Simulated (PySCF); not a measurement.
Isomers C6H9FOSi:

A. SMILES [C@@H]1(C=C)C(=C)[C@@H]1O[SiH2]F
B. `C(c1ccc([SiH2]C)o1)F`
C. SMILES C#C[C@@H]1COC[C@H](F)[SiH2]1
D. `CO[Si@H]1C(F)=C(C=C)C1`

Spectrum 1. ¹H NMR (300 MHz, computed): δ 7.19 (m, 1H), 5.65 (m, 1H), 5.56 (m, 1H), 5.52 (m, 1H), 4.01 (s, 3H), 1.43 (m, 1H), 1.35 (m, 1H). ¹³C{¹H} NMR (computed): δ 174.8 (C), 142.9 (C), 135.2 (CH), 124.7 (CH2), 54.3 (CH3), 14.2 (CH2).

Spectrum 2. ¹H NMR (300 MHz, computed): δ 7.11 (m, 1H), 7.02 (m, 1H), 5.65 (m, 2H), 4.76 (q, 2H), 0.31 (t, 3H). ¹³C{¹H} NMR (computed): δ 162.0 (C), 159.2 (C), 129.7 (CH), 120.7 (CH), 79.2 (CH2), -4.5 (CH3).

Spectrum 3. ¹H NMR (300 MHz, computed): δ 6.25 (m, 1H), 6.10 (m, 1H), 5.78 (m, 1H), 5.58 (m, 1H), 5.36 (m, 1H), 4.93 (m, 1H), 4.85 (m, 1H), 4.46 (m, 1H), 2.34 (m, 1H). ¹³C{¹H} NMR (computed): δ 145.6 (C), 142.9 (CH), 125.5 (CH2), 116.7 (CH2), 57.1 (CH), 34.6 (CH).

Spectrum 4. ¹H NMR (300 MHz, computed): δ 4.79 (m, 1H), 4.64 (m, 1H), 4.55 (m, 1H), 4.49 (m, 1H), 4.15 (m, 1H), 3.50 (m, 1H), 3.37 (m, 1H), 2.23 (m, 1H), 1.52 (d, 1H). ¹³C{¹H} NMR (computed): δ 85.1 (C), 83.3 (CH), 76.6 (CH), 76.4 (CH2), 75.3 (CH2), 17.1 (CH).

Non-relativistic, one conformer, in vacuum, averaged over atoms made equivalent by symmetry, fast rotation or ring inversion. Shieldings: GIAO PBE0/pcSseg-1; GFN2-xTB structure; PySCF 2.14.0 with density-fitted response routines.

Referencing at the same level of theory: ¹H and ¹³C against TMS. Splittings of carbon signals by F and P are missing where no couplings were computed. Where no couplings were computed, multiplicities follow the n + 1 count of equivalent neighbours, and m marks all less simple cases (inequivalent or close neighbours, rings, F or P nearby). Shifts are as computed. Against solution values, carbons near 30 ppm lie about +3 ppm off and those near 130 ppm about +5 ppm. Of 1211 compounds with measured shifts, 218 miss one by over three times the rms of a fit or turn the order of signals round; such compounds aren't used in these exercises.

**Question.** Which spectrum belongs to which compound?

**Answer.** 1–D, 2–B, 3–A, 4–C.

- Spectrum 1 (D): 6 ¹³C signals; δC 142.9 is a fully substituted alkene carbon; δC 135.2 is an alkene CH.
- Spectrum 2 (B): 6 ¹³C signals; δC 129.7 is an aromatic CH; δC 79.2 is an sp3 CH2 bonded to F, on an aromatic ring.
- Spectrum 3 (A): 6 ¹³C signals; δC 145.6 is a fully substituted alkene carbon; δC 142.9 is an alkene CH.
- Spectrum 4 (C): 6 ¹³C signals; δC 85.1 is an alkyne carbon; δC 83.3 is an sp3 CH bonded to F and Si.

Run times: 4 timed runs behind this (PBE0/pcSseg-1 NMR shielding; inputs of 18 atoms) took 64 s to 1.8 min of wall time each, on one thread of Arm Neoverse N1 or Intel Xeon at 2.5 GHz. The hosts were shared with other jobs, which can slow a run.
